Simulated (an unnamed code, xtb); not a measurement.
Molecule: VO (charge 0, quartet). The spin state was set by rule; other spins were not relaxed. SMILES: [O]=[V]

Atoms: V1, O2. Bonds: V1-O2.

Optimised bond lengths (Å) and angles (degrees) at several levels: GFN2-xTB with xtb; r2SCAN/def2-TZVP with the unnamed code; PBE0/def2-TZVP with the unnamed code.

```csv
coordinate,GFN2-xTB,r2SCAN/def2-TZVP,PBE0/def2-TZVP
V1-O2,1.523,1.581,1.568
```
